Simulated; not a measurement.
All-electron atom: Re4+ in [Kr] 4d10 4f14 5s2 5p5 5d3 6s1 (not the ground configuration). Calculated with a radial shooting solver on a logarithmic mesh with Libxc functionals: Dirac Kohn-Sham, PBE, spin-unpolarised, spherical densities, finite nucleus; open shells are shared between the two j in proportion to 2j + 1; Fermi nuclear charge, rms radius 5.3698 fm.

Radial electron density D(r) = 4 pi r^2 rho(r):

r (bohr)  D(r) (e/bohr)
0.002919          37.67
0.003398          45.21
0.003924          53.17
0.004568          62.26
0.005276          71.29
0.006142          80.83
0.007093          89.36
0.008258          97.17
0.009537          102.8
0.01101           106.1
0.01282           106.8
0.01481           104.9
0.01724           101.1
0.01991           97.09
0.02318           94.57
0.02677           95.68
0.03116           101.8
0.03599           111.8
0.04156           123.7
0.04838           134.0
0.05588           137.6
0.06505           132.8
0.07512           122.1
0.08746           110.8
0.101             106.8
0.1176            112.5
0.1358            122.3
0.1568            126.6
0.1826            117.1
0.2108            96.55
0.2455            74.93
0.2835            65.96
0.33              70.10
0.3811            77.34
0.4437            76.74
0.5124            65.45
0.5918            49.04
0.6889            33.70
0.7956            24.29
0.9262            18.60
1.07              14.77
1.245             10.94
1.438             7.538
1.674             4.699
1.934             2.881
2.233             1.719
2.6              0.9337
3.002            0.4613
3.495            0.1787
4.036           0.05637
4.699           0.01195
5.427          0.001899
6.318         0.0001747

D(r) has 4 maxima, at r = 0.0123, 0.0554, 0.154, 0.410 bohr, and minima at 0.0239, 0.100, 0.288 bohr, inside which lie 2.02, 11.13, 29.87 electrons.

The calculation behind this took 0.19 s of wall time on one thread (processor not recorded).
